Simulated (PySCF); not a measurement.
## LiAt⁻ at UHF

Level: UHF. PySCF, scalar-relativistic core potentials, basis sets Li aug-cc-pVDZ, At aug-cc-pVDZ-PP with ECP60.

| Quantity | Value |
| --- | --- |
| state | ²Σ⁺ (doublet), unpaired electrons σ ↑ |
| bond length | 2.711 Å |
| harmonic wavenumber | 314 cm⁻¹ |
| force constant | 0.394 mdyn/Å |
| rotational constant Be | 0.3380 cm⁻¹ |
| anharmonicity ωexe | 3.58 cm⁻¹ |
| vibration–rotation constant αe | 0.00522 cm⁻¹ |
| bond order (Mayer) | 0.74 |
| dipole moment (positive dipole points towards At; it is taken about the centre of mass and depends on that origin) | 9.55 D |

Spin–orbit coupling is left out. Hartree–Fock leaves out correlation, which carries a large part of most bond energies and some tenths to 1 eV of ionisation energies. The state was picked by a PBE0 search and need not be the measured ground state.
